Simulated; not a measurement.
`B[SiH2]SC#N`, relaxed with RKS PBE-D4/def2-SVP from a rough embedded geometry. The force threshold is 0.03 eV/Å; the program also tests the step.

Charge 0, multiplicity 1.

Start:

```xyz
9

B     0.041    1.246   -0.855
Si   -0.866    0.200    0.406
S    -0.648   -1.879   -0.106
C     1.094   -1.912    0.377
N     2.202   -1.898    0.556
H    -0.202    1.217   -2.042
H     0.962    1.982   -0.532
H    -2.265    0.545    0.423
H    -0.317    0.498    1.774
```

```
         step  energy (eV)  largest force (eV/Å)  largest move (Å)
            1  -21958.0360                 8.021             0.000
            2  -21958.5883                 1.030             0.169
            3  -21958.6786                 0.565             0.073
            4  -21958.6968                 0.355             0.042
            5  -21958.7011                 0.140             0.015
            6  -21958.7044                 0.123             0.031
            7  -21958.7059                 0.064             0.030
            8  -21958.7064                 0.039             0.025
            9  -21958.7067                 0.025             0.013
           10  -21958.7070                 0.023             0.014
           11  -21958.7079                 0.061             0.085
12 (rejected)  -21958.7037                 0.347             0.160
           13  -21958.7099                 0.047             0.080
           14  -21958.7112                 0.190             0.082
           15  -21958.7134                 0.367             0.111
           16  -21958.7187                 0.515             0.103
17 (rejected)  -21958.7178                 0.738             0.197
           18  -21958.7369                 0.282             0.099
           19  -21958.7544                 0.343             0.097
           20  -21958.7764                 0.693             0.146
           21  -21958.8002                 1.125             0.198
           22  -21958.8711                 1.077             0.195
           23  -21958.9797                 0.598             0.196
           24  -21959.0015                 0.647             0.194
           25  -21959.0062                 0.439             0.099
           26  -21959.0449                 0.193             0.095
           27  -21959.0505                 0.044             0.028
           28  -21959.0508                 0.048             0.017
           29  -21959.0511                 0.013             0.012
```

End:

```xyz
9

B     0.096    0.945   -0.939
Si   -1.018    0.603    0.652
S    -0.138   -1.105   -0.705
C     1.193   -1.576    0.248
N     2.114   -1.954    0.876
H    -0.518    1.182   -1.961
H     1.260    1.253   -0.800
H    -2.502    0.365    0.609
H    -0.488    0.288    2.020
```

Run time 61 s (2 threads of an Arm Neoverse V1 on a shared host); peak host memory 0.18 GiB.
